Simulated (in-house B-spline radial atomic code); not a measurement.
A calculation on the samarium ion Sm³²⁺: its settings, and results tabulated from the run. Computed with a radial B-spline atomic code at the basis-set limit: scalar-relativistic (X2C) LC-wPBE, spin-polarised, spherical fractional occupations, exact exchange averaged over the configuration, Fermi nucleus of rms radius 5.0819 fm.

Command:
```bash
python run_scf.py task.json out
```
Settings (nuclear radius in fm, mass in u):
```
Z                62
configuration    [Ar] 3d10 4s2
hamiltonian      x2c
method           lc_wpbe
spin_polarised   True
nucleus          fermi
rms_radius       5.0819
atomic_mass      151.91974
speed_of_light   137.035999084
exact_exchange   averaged over the configuration
```

Output (hartree, bohr):
```
 radial grid: 59 intervals, B-splines of order 8, outer radius 3.1804 bohr

 iter        energy (Eh)    residual
    1       -9782.771736    5.37e+00
    2       -9862.140247    1.43e+00
    3       -9867.047713    5.27e-01
    4       -9867.765697    1.96e-01
    5       -9867.873732    5.13e-02
    6       -9867.881903    5.55e-04
    7       -9867.881903    4.68e-06
    8       -9867.881903    1.05e-07

 total energy                     -9867.88190
 kinetic                           10745.3661
 electron-nucleus                 -22734.9450
 Hartree                            2316.3626
 exact exchange                       -6.7451
 exchange-correlation               -187.9206

 orbital      occ     eigenvalue          <r>       <r^2>       <1/r>       r_max
 1s up      1.000     -1756.7776    0.0220421 0.000671223     73.5377     0.01366
 1s down    1.000     -1756.7776    0.0220421 0.000671223     73.5377     0.01366
 2s up      1.000      -324.2947      0.09617   0.0109773     16.9658     0.08193
 2s down    1.000      -324.2947      0.09617   0.0109773     16.9658     0.08193
 2p up      3.000      -294.6609    0.0848633  0.00880248     15.1031     0.06583
 2p down    3.000      -294.6609    0.0848633  0.00880248     15.1031     0.06583
 3s up      1.000      -103.5365     0.250525   0.0717248      6.1788      0.2318
 3s down    1.000      -103.5365     0.250525   0.0717248      6.1788      0.2318
 3p up      3.000       -94.2062     0.247735   0.0710637     5.65828      0.2264
 3p down    3.000       -94.2062     0.247735   0.0710637     5.65828      0.2264
 3d up      5.000       -81.6909     0.224637   0.0590058     5.33465      0.1846
 3d down    5.000       -81.6909     0.224637   0.0590058     5.33465      0.1846
 4s up      1.000       -48.7188     0.509263    0.291369      2.9357      0.5006
 4s down    1.000       -48.7188     0.509263    0.291369      2.9357      0.5006
```

Run time, properties included: 0.61 s on 1 thread of Intel(R) Xeon(R) Platinum 8259CL CPU @ 2.50GHz (shared host).

One-electron X2C: radii and densities carry no picture-change correction, so inner-shell <1/r> comes out high (for 1s by about 2 % at Z = 33, 5 % at 54, 10 % at 75, 30 % at 118) and <r> low.
